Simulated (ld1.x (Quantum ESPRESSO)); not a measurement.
PBE PAW dataset for Ac (Z = 89), scalar-relativistic all-electron reference.

```json
{
 "Element": "Ac (Z = 89)",
 "Generator": "ld1.x (Quantum ESPRESSO) 7.5",
 "Type": "PAW",
 "Functional": "PBE",
 "Relativity": "scalar-relativistic",
 "Frozen core": "[Xe] 4f14 5d10",
 "Valence charge": "11",
 "Reference configuration": "5f0 6s2 6p6 6d1 7s0 7p0 (charge +2)",
 "Partial waves": "6s (bound): rcut 2.00, rcutus 2.50 bohr; 7s (bound, empty): rcut 2.00, rcutus 2.50 bohr; 6p (bound): rcut 3.60, rcutus 3.90 bohr; 7p (bound, empty): rcut 3.60, rcutus 3.90 bohr; 6d (bound): rcut 3.30, rcutus 4.50 bohr; 6d channel at 3.05 Ry: rcut 3.30, rcutus 4.50 bohr; 5f (bound, empty): rcut 1.15, rcutus 1.45 bohr; 5f channel at 3.75 Ry: rcut 1.15, rcutus 1.45 bohr",
 "Local potential": "all-electron potential smoothed inside 1.80 bohr (lloc = -1)",
 "Core correction": "Bessel-smoothed model core, default radius (core density twice the valence density)",
 "Augmentation charge": "BESSEL, radius 1.00 bohr"
}
```

All-electron outer shells of the reference configuration (PBE, scalar-relativistic, ld1.x):

| shell | level (eV) | outermost node (bohr) | outermost maximum (bohr) |
| --- | --- | --- | --- |
| 5p | -187.74 | 0.43 | 0.75 |
| 5d | -92.71 | 0.45 | 0.86 |
| 6s | -53.08 | 0.83 | 1.45 |
| 6p | -32.49 | 0.95 | 1.75 |
| 7s | -13.92 | 1.88 | 3.44 |
| 6d | -13.36 | 1.17 | 2.49 |
| 5f | -12.13 | 0.47 | 1.25 |
| 7p | -9.64 | 2.32 | 4.37 |

Q: Does the potential have ghost states?

A: Ghost state, extra bound levels that the all-electron valence spectrum of the same l lacks: d at -9.6 eV (s not tested). A true bound ghost makes a file unfit for plane-wave use. The logarithmic derivative shows an extra or strongly shifted pseudo pole above the reference energy (p near 0.49 Ry).

Q: Is the overlap operator S = 1 + Σ q|β⟩⟨β| positive definite (Bessel basis up to 400 Ry)?

A: No: its lowest eigenvalue is -0.015, in the s channel, so the generalised eigenproblem breaks down once the basis is large enough.

Test run stopped at test 1 of 7 (negative rho).

Its overlap operator is not positive definite in a basis up to 400 Ry (lowest eigenvalue s -0.02), so the file is unfit for use: the generalised eigenproblem breaks down once the basis is large enough, and its test numbers describe a broken file.

Time and hardware: the calculation behind this took 2.3 s of wall time on one thread (processor not recorded).
